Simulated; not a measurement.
Results of a calculation; reference values are marked as such.
Question: Neutral copernicium, [Rn] 5f14 6d10 7s2. Code: a radial shooting solver on a logarithmic mesh with Libxc functionals. Model: non-relativistic Kohn-Sham, PBE, spin-polarised, spherical densities, point nucleus. Every spin shell is full or empty, so the densities are truly spherical. Functionals are evaluated on that one density, not self-consistently. Rank these exchange functionals by their error against the exact value of the orbitals, and give that value: LDA, B88, PBE, PBEsol, revPBE, PW91, PW86, WC, EV93, TPSS, revTPSS, r2SCAN, MS2, TASK, MVS.

Answer: Exact: -595.266 hartree. From best to worst, with 100 (|E| - |E exact|)/|E exact| (equal figures are ties): MVS 0.00, PW91 +0.01, B88 +0.02, r2SCAN -0.27, revPBE -0.29, PBE -0.35, PW86 -0.52, TPSS -0.52, WC -0.56, EV93 -0.62, MS2 -0.71, revTPSS -0.90, PBEsol -1.59, TASK -1.62, LDA -3.28.

Time and hardware: the run behind this took 0.4 s on one thread (processor not recorded).
